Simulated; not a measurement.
A set of 12 reactions (ligand exchange), with CCSD(T)/CBS values in kJ/mol:

| reaction | ΔE |
| --- | --- |
| `C=C[SiH2][SiH3]` + `[OH][In]([OH])[SH]` → `[OH][In]([SH])[O][SiH3]` + `C=C[SiH3]` | -104.5 |
| `C=[CH][ZnH]` + `[OH][GeH3]` → `[ZnH][O][GeH3]` + `C=C` | -82.0 |
| `O=C=[N][Ga]([Cl])[Cl]` + CH₃SH → `C[S][Ga]([Cl])[Cl]` + `N=C=O` | -19.8 |
| `C=C=C[SiH3]` + `CC[SeH]` → `CC[Se][SiH3]` + `C=C=C` | -48.9 |
| `[SiH3][CH2][AlH][SiH3]` + `[OH][GaH][F]` → `[F][GaH][O][SiH3]` + `[CH3][AlH][SiH3]` | -95.3 |
| `O=C[SiH](O)O` + `O[Si](O)(F)F` → `O[SiH](O)O[Si](O)(F)F` + `C=O` | -156.9 |
| `[AlH2][CH](S)O[SiH3]` + `C/N=C/[SeH]` → `C/N=C\[Se][AlH2]` + `[SiH3]OCS` | -110.9 |
| `CC[SiH2]N` + H₂Se → `CC[SiH2][SeH]` + NH₃ | -23.9 |
| `[AlH2][O]C[SiH2][SiH3]` + `O[SiH](O)Br` → `O[SiH](Br)[O][AlH2]` + `OC[SiH2][SiH3]` | -26.1 |
| `CC(Cl)B(F)F` + `CNC` → `CN(C)B(F)F` + `CCCl` | -126.9 |
| `O[SiH](O)[SiH](F)F` + `O[SiH](O)S` → `O[SiH](O)S[SiH](O)O` + `F[SiH2]F` | -115.4 |
| `[CH3][AlH][N]=C=O` + HI → `[CH3][AlH][I]` + `N=C=O` | -11.8 |

Computed with an electronic-structure code on PBE0-D4/def2-TZVP structures; ΔE is electronic, products minus reactants. CCSD(T)/CBS is the MP2 limit (def2-TZVPP, def2-QZVPP) plus CCSD(T) − MP2 in def2-TZVPP, frozen cores. This one scheme is used for every species. Double bonds are as drawn, so ΔE can hold a change between cis and trans. Functionals use def2-TZVPP. B3LYP here is the variant with VWN-RPA as its local correlation; programs differ in this. def2 core potentials past Kr. For Br, Ga, Ge, I, In, Se outer-core shells are correlated without core-valence functions, which leaves a few kJ/mol of doubt a bond. Scalar relativity is left out up to krypton. Each species was taken in one conformer, which may not be the lowest. Close contacts that the SMILES don't draw, and that count in the energies: S···Al 2.50 Å in `[AlH2][CH](S)O[SiH3]`.

(1) Give the mean, mean absolute and largest difference (level minus CCSD(T)/CBS, kJ/mol) for: PBE-D4, r2SCAN-D4, PBE0-D4, ωB97X-V, ωB97M-V, r2SCAN, B3LYP, HF/def2-TZVPP, MP2/def2-TZVPP, SCS-MP2/def2-TZVPP, CCSD/def2-TZVPP, HF/def2-QZVPP, MP2/def2-QZVPP, CCSD/CBS(def2). (Estimate.)

The largest T1 diagnostic in the set is 0.018, for `N=C=O` (customary mark 0.02).

CCSD(T)/CBS is a level of theory with its own doubt, and the functionals carry their triple-zeta basis error, so these figures describe this set and don't rank the functionals.

Answers

(1) The program gave:
| level | mean | mean absolute | largest |
| --- | --- | --- | --- |
| PBE-D4 | 7.5 | 11.4 | 30.5 |
| r2SCAN-D4 | 2.3 | 3.5 | 10.8 |
| PBE0-D4 | 4.3 | 6.6 | 20.4 |
| ωB97X-V | 3.5 | 3.7 | 6.5 |
| ωB97M-V | 2.5 | 3.1 | 8.7 |
| r2SCAN | 2.6 | 3.6 | 10.7 |
| B3LYP | 4.3 | 5.9 | 15.6 |
| HF/def2-TZVPP | -3.5 | 14.1 | -26.1 |
| MP2/def2-TZVPP | -0.9 | 3.2 | -11.6 |
| SCS-MP2/def2-TZVPP | -0.2 | 4.6 | -11.2 |
| CCSD/def2-TZVPP | 1.9 | 4.3 | 10.4 |
| HF/def2-QZVPP | -3.9 | 15.3 | -27.7 |
| MP2/def2-QZVPP | -2.4 | 2.8 | -11.9 |
| CCSD/CBS(def2) | -0.4 | 2.5 | 3.8 |

Wall times of runs on species here (2 to 14 atoms): PBE-D4/def2-TZVPP single point (47 runs), 0.4 to 5.5 s each on 2 to 4 threads, plus one NVIDIA H100 GPU for 2 of the runs; r2SCAN-D4/def2-TZVPP single point (47 runs), 0.65 to 9.5 s each on 2 to 4 threads, plus one NVIDIA H100 GPU for 2 of the runs; wB97X-V/def2-TZVPP single point (47 runs), 0.9 to 16 s each on 2 to 4 threads, plus one NVIDIA H100 GPU for 2 of the runs; CCSD(T)/def2-QZVPP single point (10 runs), 2.6 s to 1.9 min each on 2 to 4 threads, plus one NVIDIA H100 GPU for one of the runs; PBE0-D4/def2-TZVP relaxation (47 runs), 2 s to 1.9 min each on 2 to 4 threads, plus one NVIDIA H100 GPU for 4 of the runs; PBE0-D4/def2-TZVP vibrational analysis (37 runs), 3.6 s to 3.2 min each on 2 to 4 threads, plus one NVIDIA H100 GPU for one of the runs. They ran on various AMD EPYC, Arm Neoverse and Intel Xeon processors (where recorded). Some hosts and some GPUs were shared, so the times are rough. The program was a development build.
